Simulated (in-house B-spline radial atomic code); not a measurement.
Settings and results of a run for the thorium ion Th⁴⁶⁺. Level of theory: scalar-relativistic (X2C) revTPSS, spin-polarised, spherical fractional occupations, Fermi nucleus of rms radius 5.7848 fm; calculated with a radial B-spline atomic code at the basis-set limit.

Command:
```bash
python run_scf.py task.json out
```
Settings (nuclear radius in fm, mass in u):
```
Z                90
configuration    [Kr] 4d8
hamiltonian      x2c
method           revtpss,revtpss
spin_polarised   True
nucleus          fermi
rms_radius       5.7848
atomic_mass      232.03805
speed_of_light   137.035999084
```

Output (hartree, bohr):
```
 radial grid: 56 intervals, B-splines of order 8, outer radius 2.227 bohr

 iter        energy (Eh)    residual
    1      -25051.385139    1.48e-01
    2      -25051.389542    2.01e-03
    3      -25051.389548    7.92e-04
    4      -25051.389549    3.31e-04
    5      -25051.389550    6.46e-05
    6      -25051.389550    3.58e-06
    7      -25051.389550    2.10e-06
    8      -25051.389550    4.05e-07

 total energy                    -25051.38955
 kinetic                           30625.0654
 electron-nucleus                 -60845.2218
 Hartree                            5543.8228
 exchange-correlation               -375.0560

 orbital      occ     eigenvalue          <r>       <r^2>       <1/r>       r_max
 1s up      1.000     -4103.3834    0.0131717 0.000249771     135.394    0.007384
 1s down    1.000     -4103.3825    0.0131717 0.000249771     135.394    0.007384
 2s up      1.000      -825.0134    0.0582205  0.00408847     32.2845     0.04973
 2s down    1.000      -824.9208     0.058217  0.00408805      32.288     0.04972
 2p up      3.000      -708.0698    0.0540545   0.0035972       24.05     0.04159
 2p down    3.000      -707.9883    0.0540503   0.0035967     24.0519     0.04158
 3s up      1.000      -264.7354     0.150947   0.0262085      11.533      0.1409
 3s down    1.000      -264.6978     0.150926   0.0261991     11.5332      0.1409
 3p up      3.000      -231.7314     0.153758   0.0275124     9.37607      0.1422
 3p down    3.000      -231.6820     0.153725   0.0274981     9.37689      0.1422
 3d up      5.000      -200.5885      0.14041   0.0229785     8.50542      0.1164
 3d down    5.000      -200.4987     0.140404   0.0229736     8.50493      0.1164
 4s up      1.000      -116.6851     0.309842    0.108233     5.24414      0.3035
 4s down    1.000      -116.4509     0.309909    0.108283     5.24207      0.3035
 4p up      3.000      -104.7804     0.324076    0.119091     4.48347      0.3176
 4p down    3.000      -104.5512     0.324208    0.119189     4.48062      0.3176
 4d up      5.000       -92.5383     0.324989    0.120916     4.09703      0.3142
 4d down    3.000       -92.3060     0.325168    0.121059     4.09497      0.3142
```

Run time, properties included: 0.35 s on 1 thread of Arm Neoverse V1, with other jobs on the host.

One-electron X2C: radii and densities carry no picture-change correction, so inner-shell <1/r> comes out high (for 1s by about 2 % at Z = 33, 5 % at 54, 10 % at 75, 30 % at 118) and <r> low.
